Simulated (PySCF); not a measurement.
Isomers of C8H12NP, one GFN2-xTB conformer each. Single-point energies are computed at PBE0/pcSseg-1 (PySCF, gas phase, no added dispersion term), electronic only.

```
                           SMILES  GFN2-xTB relative energy (kcal/mol)
                 Cc1cpc(C(C)C)cn1                                  2.1
                 CC(C)(C)c1ncccp1                                  5.5
                   Cc1cpcn1C1CCC1                                  0.0
                   CCc1pcnc(C)c1C                                  2.8
                   CCP(C)c1ccccn1                                  5.0
C#C[P@@]1(=N)C[C@@H](C)[C@@H]1C=C                                 71.3
                   Cc1cpccc1N(C)C                                 10.3
                   CCP(C)c1cccnc1                                  7.2
```

Conformers: `[CH3:1][c:2]1[cH:3][p:4][c:5]([CH:6]([CH3:7])[CH3:8])[cH:9][n:10]1` with P4–C5–C6–C7 64°; `[CH3:1][c:2]1[cH:3][p:4][cH:5][n:6]1[CH:7]1[CH2:8][CH2:9][CH2:10]1` with C5–N6–C7–C8 18°, N6–C7–C8–C9 137°, C7–C8–C9–C10 -16°, C8–C9–C10–C7 16°, N6–C7–C10–C9 -137°; `[CH3:1][CH2:2][c:3]1[p:4][cH:5][n:6][c:7]([CH3:8])[c:9]1[CH3:10]` with C1–C2–C3–P4 98°; `[CH3:1][CH2:2][P:3]([CH3:4])[c:5]1[cH:6][cH:7][cH:8][cH:9][n:10]1` with C1–C2–P3–C4 173°, C2–P3–C5–C6 -130°; `[CH:1]#[C:2][P@@:3]1(=[NH:4])[CH2:5][C@@H:6]([CH3:7])[C@@H:8]1[CH:9]=[CH2:10]` with C6–C8–C9–C10 120°, C2–P3–C5–C6 125°, P3–C5–C6–C7 -143°, C5–C6–C8–C9 140°, C2–P3–C8–C6 -120°; `[CH3:1][CH2:2][P:3]([CH3:4])[c:5]1[cH:6][cH:7][cH:8][n:9][cH:10]1` with C1–C2–P3–C4 172°, C2–P3–C5–C6 -129°.

What does PBE0/pcSseg-1 give for the same structures?

```json
{"SMILES": "CCP(C)c1ccccn1", "PBE0/pcSseg-1 E (Eh)": "-707.54933", "PBE0/pcSseg-1 (kcal/mol)": "0.0", "GFN2-xTB (kcal/mol)": "5.0", "point group": "C1"}
{"SMILES": "CCP(C)c1cccnc1", "PBE0/pcSseg-1 E (Eh)": "-707.54718", "PBE0/pcSseg-1 (kcal/mol)": "1.3", "GFN2-xTB (kcal/mol)": "7.2", "point group": "C1"}
{"SMILES": "Cc1cpc(C(C)C)cn1", "PBE0/pcSseg-1 E (Eh)": "-707.54353", "PBE0/pcSseg-1 (kcal/mol)": "3.6", "GFN2-xTB (kcal/mol)": "2.1", "point group": "near Cs"}
{"SMILES": "CCc1pcnc(C)c1C", "PBE0/pcSseg-1 E (Eh)": "-707.54066", "PBE0/pcSseg-1 (kcal/mol)": "5.4", "GFN2-xTB (kcal/mol)": "2.8", "point group": "C1"}
{"SMILES": "CC(C)(C)c1ncccp1", "PBE0/pcSseg-1 E (Eh)": "-707.53658", "PBE0/pcSseg-1 (kcal/mol)": "8.0", "GFN2-xTB (kcal/mol)": "5.5", "point group": "C1"}
{"SMILES": "Cc1cpccc1N(C)C", "PBE0/pcSseg-1 E (Eh)": "-707.52704", "PBE0/pcSseg-1 (kcal/mol)": "14.0", "GFN2-xTB (kcal/mol)": "10.3", "point group": "C1"}
{"SMILES": "Cc1cpcn1C1CCC1", "PBE0/pcSseg-1 E (Eh)": "-707.52282", "PBE0/pcSseg-1 (kcal/mol)": "16.6", "GFN2-xTB (kcal/mol)": "0.0", "point group": "C1"}
{"SMILES": "C#C[P@@]1(=N)C[C@@H](C)[C@@H]1C=C", "PBE0/pcSseg-1 E (Eh)": "-707.41498", "PBE0/pcSseg-1 (kcal/mol)": "84.3", "GFN2-xTB (kcal/mol)": "71.3", "point group": "C1"}
```

GFN2-xTB puts Cc1cpcn1C1CCC1 lowest instead; measured from each level's own lowest isomer, the values differ by up to 16.6 kcal/mol (Cc1cpcn1C1CCC1: 0.0 against 16.6). As drawn, the lowest has an aromatic ring, which the highest lacks; the highest has a four-membered ring, a C≡C bond and an N–H bond, which the lowest lacks. Neighbours under 2.5 kcal/mol apart (CCP(C)c1ccccn1 and CCP(C)c1cccnc1; CCP(C)c1cccnc1 and Cc1cpc(C(C)C)cn1; Cc1cpc(C(C)C)cn1 and CCc1pcnc(C)c1C) can change places with a better method, another conformer or zero-point energy.

Which frontier levels, dipoles and rotational constants go with these structures?

```tsv
SMILES	HOMO (eV, PBE0/pcSseg-1)	LUMO (eV)	dipole (D)	A, B, C (MHz)
CCP(C)c1ccccn1	-6.55	-1.08	2.01	1895, 801.2, 742.8
CCP(C)c1cccnc1	-6.70	-0.86	0.98	1890, 770.9, 714.9
Cc1cpc(C(C)C)cn1	-7.20	-1.88	0.74	2583, 716.4, 639.1
CCc1pcnc(C)c1C	-6.77	-1.49	2.86	1523, 1101, 685.5
CC(C)(C)c1ncccp1	-6.83	-1.78	1.11	2064, 931.5, 745.7
Cc1cpccc1N(C)C	-5.96	-1.08	3.19	2037, 853.3, 650.2
Cc1cpcn1C1CCC1	-5.95	0.11	4.45	2196, 829.0, 634.7
C#C[P@@]1(=N)C[C@@H](C)[C@@H]1C=C	-6.60	-0.59	3.05	1404, 908.0, 758.9
```

Time and hardware: 8 timed runs behind this (PBE0/pcSseg-1 NMR shielding; inputs of 22 atoms) took 52 s to 2.1 min of wall time each (median 72 s), on one thread of various Arm Neoverse and Intel Xeon processors (where recorded). Some hosts were shared with other jobs.
